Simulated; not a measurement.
```yaml
crystal:
  periodic: [false, false, false]
  atoms:
    - {symbol: C, position_ang: [-4.074338, -1.407835, 0.284046]}
    - {symbol: C, position_ang: [-2.971195, -0.368965, 0.488562]}
    - {symbol: C, position_ang: [-2.051838, -0.198235, -0.722345]}
    - {symbol: C, position_ang: [-0.898751, 0.787011, -0.491025]}
    - {symbol: N, position_ang: [-0.013900, 0.351792, 0.573431]}
    - {symbol: C, position_ang: [0.484728, 1.172661, 1.579415]}
    - {symbol: C, position_ang: [1.682754, 0.670054, 2.004006]}
    - {symbol: N, position_ang: [1.965046, -0.486169, 1.278973]}
    - {symbol: C, position_ang: [3.301034, -0.953873, 0.990335]}
    - {symbol: C, position_ang: [0.900287, -0.727510, 0.357199]}
    - {symbol: H, position_ang: [-4.730076, -1.144152, -0.574001]}
    - {symbol: H, position_ang: [-4.723236, -1.510797, 1.179475]}
    - {symbol: H, position_ang: [-3.643811, -2.408657, 0.067870]}
    - {symbol: H, position_ang: [-3.425612, 0.615965, 0.745722]}
    - {symbol: H, position_ang: [-2.342787, -0.648916, 1.361607]}
    - {symbol: H, position_ang: [-1.615894, -1.184190, -0.996868]}
    - {symbol: H, position_ang: [-2.636466, 0.140365, -1.607284]}
    - {symbol: H, position_ang: [-0.301155, 0.911489, -1.421313]}
    - {symbol: H, position_ang: [-1.298293, 1.785819, -0.211289]}
    - {symbol: H, position_ang: [-0.080765, 2.036974, 1.945750]}
    - {symbol: H, position_ang: [2.341689, 1.017865, 2.808028]}
    - {symbol: H, position_ang: [3.293180, -2.060705, 0.873306]}
    - {symbol: H, position_ang: [3.973767, -0.703132, 1.836060]}
    - {symbol: H, position_ang: [3.694097, -0.502502, 0.049580]}
    - {symbol: H, position_ang: [1.198532, -0.876592, -0.701419]}
    - {symbol: F, position_ang: [1.372694, 0.237214, -2.743136]}
    - {symbol: B, position_ang: [2.399410, 1.149870, -2.341788]}
    - {symbol: F, position_ang: [2.741575, 1.976198, -3.425214]}
    - {symbol: F, position_ang: [1.923568, 1.927522, -1.262347]}
    - {symbol: F, position_ang: [3.535768, 0.401452, -1.925354]}
basis:
  gaussian: {orbitals: def2-TZVP, initial_orbitals: start.molden}
total_charge: -1
magnetization: {spin_polarized: true, initial_magnetization: 1}
hamiltonian: {xc: pbe0, dispersion: d4}
scf: {omitted_lower_state_checks: [starts]}
output: {orbitals: {seedname: orbitals}}
```

The file start.molden holds the orbitals of an earlier run on this structure, at another level or in another basis.

```sh
$ dft run in.yaml --threads 4 --pin off --events-out ev --progress --plain --max-ram 6963MiB
```

**Question.** Does this run fit into the memory that it is given?

**Answer.** No. It has 555 basis functions, and the program plans for 10 GiB where 7 GiB are given.

Time and hardware: the PBE0-D4/def2-TZVP single point behind this (30 atoms in its input) lasted 19 s of wall time on 4 threads of Arm Neoverse V1. The host was shared, and the program was a development build.
